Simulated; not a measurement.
A set of 12 reactions (redistribution), with CCSD(T)/CBS values in kJ/mol:

| reaction | ΔE |
| --- | --- |
| `C[SiH2]B(F)Cl` + `NBS` → `C[SiH2]BS` + `NB(F)Cl` | -15.1 |
| `[SnH3][I]` + `CC[BH][AlH][CH3]` → `CC[BH][SnH3]` + `[CH3][AlH][I]` | -85.9 |
| `[SiH3][SiH2][SeH]` + `N[SiH2][SiH2][SiH3]` → `N[SiH2][SiH2][SeH]` + `[SiH3][SiH2][SiH3]` | -4.7 |
| `N=C(N)[SiH3]` + `OB[NH][GaH2]` → `OBN[SiH3]` + `N=[C](N)[GaH2]` | -14.2 |
| `B[AsH]C[SiH3]` + `OC1([SiH3])CC1` → `BC1(O)CC1` + `[SiH3]C[AsH][SiH3]` | -37.0 |
| `C[SiH2]B(F)Cl` + `OB(F)[SiH3]` → `C[SiH2]B(F)F` + `OB([SiH3])Cl` | -12.5 |
| `F[Si]O[SiH3]` + `C[SiH](N)N` → `C[Si]F` + `N[SiH](N)O[SiH3]` | 42.0 |
| `[SiH3]C[CH2][GeH3]` + `C=C[SiH](N)Cl` → `N[SiH](Cl)[GeH3]` + `C=CCC[SiH3]` | 11.8 |
| `NCO[SiH](O)F` + `Cl[SiH2][S][GeH3]` → `O[SiH](F)S[SiH2]Cl` + `NC[O][GeH3]` | 72.6 |
| `C=C[SiH2]N[SiH3]` + `C=CC[SiH](F)F` → `C=C[SiH2][SiH](F)F` + `C=CCN[SiH3]` | 159.0 |
| `O[Si](O)(F)N[SiH2]Cl` + `B[Se][SiH2]F` → `B[Se][SiH2]Cl` + `O[Si](O)(F)N[SiH2]F` | -7.0 |
| `[NH]=[W](=[NH])([F])[F]` + `O[SiH2]C(F)Cl` → `[NH]=[W](=[NH])([OH])[F]` + `F[SiH2]C(F)Cl` | -11.5 |

Isolated molecules relaxed with PBE0-D4/def2-TZVP; ΔE leaves out vibrations. CBS: MP2 limit from def2 TZ/QZ plus the TZ coupled-cluster correction, frozen cores. This one scheme is used for every species. Functionals use def2-TZVPP. Elements past krypton have def2 core potentials. For As, Ga, Ge, I, Se, Sn, W outer-core shells are correlated without core-valence functions, which leaves a few kJ/mol of doubt a bond. Scalar relativity is left out up to krypton. Each species was taken in one conformer, which may not be the lowest. Close contacts that the SMILES don't draw, and that count in the energies: Ga···O 2.21 Å in `OB[NH][GaH2]`.

**Question.** Give the mean, mean absolute and largest difference (level minus CCSD(T)/CBS, kJ/mol) for: r2SCAN-D4, PBE0-D4, ωB97X-V, B2PLYP, PBE, r2SCAN, PBE0, MP2/def2-TZVPP, CCSD/def2-TZVPP, CCSD(T)/def2-TZVPP, HF/def2-QZVPP, MP2/def2-QZVPP, SCS-MP2/def2-QZVPP, CCSD/CBS(def2). (Best estimate.)

**Answer.** The calculation gave: 
```csv
level,mean,mean absolute,largest
r2SCAN-D4,-1.0,3.7,-10.3
PBE0-D4,-2.4,4.6,-15.5
ωB97X-V,0.1,3.2,-8.7
B2PLYP,0.1,1.5,4.5
PBE,-3.5,7.5,-26.4
r2SCAN,-1.0,3.7,-10.5
PBE0,-2.3,4.5,-16.3
MP2/def2-TZVPP,0.2,3.6,-11.7
CCSD/def2-TZVPP,0.5,1.6,5.8
CCSD(T)/def2-TZVPP,0.0,1.4,-5.7
HF/def2-QZVPP,3.1,5.9,23.6
MP2/def2-QZVPP,0.3,3.0,11.0
SCS-MP2/def2-QZVPP,1.0,1.8,6.7
CCSD/CBS(def2),0.5,1.3,5.5
```

The largest T1 diagnostic in the set is 0.020, for `[NH]=[W](=[NH])([OH])[F]` (customary mark 0.02).

CCSD(T)/CBS is a level of theory with its own doubt, and the functionals carry their triple-zeta basis error, so these figures describe this set and don't rank the functionals.

Wall-clock times of runs on species here (5 to 15 atoms): PBE0-D4/def2-TZVPP single point (47 runs), 1.1 to 12 s each on 2 to 4 threads, plus one NVIDIA H100 GPU for 6 of the runs; r2SCAN-D4/def2-TZVPP single point (47 runs), 1.6 to 12 s each on 2 to 4 threads, plus one NVIDIA H100 GPU for 6 of the runs; MP2/def2-QZVPP single point (46 runs), 3.1 to 53 s each on 2 to 4 threads, plus one NVIDIA H100 GPU for 6 of the runs; PBE0-D4/def2-TZVP relaxation (47 runs), 6 s to 2.7 min each on 2 to 4 threads, plus one NVIDIA H100 GPU for 6 of the runs; CCSD(T)/def2-TZVPP single point (47 runs), 3.2 s to 19 min each on 2 to 4 threads, plus one NVIDIA H100 GPU for 6 of the runs; CCSD(T)/def2-QZVPP single point, 2 min on 4 threads. They ran on various AMD EPYC, Arm Neoverse and Intel Xeon processors (where recorded). Some hosts and some GPUs were shared with other jobs. The program was a development build.
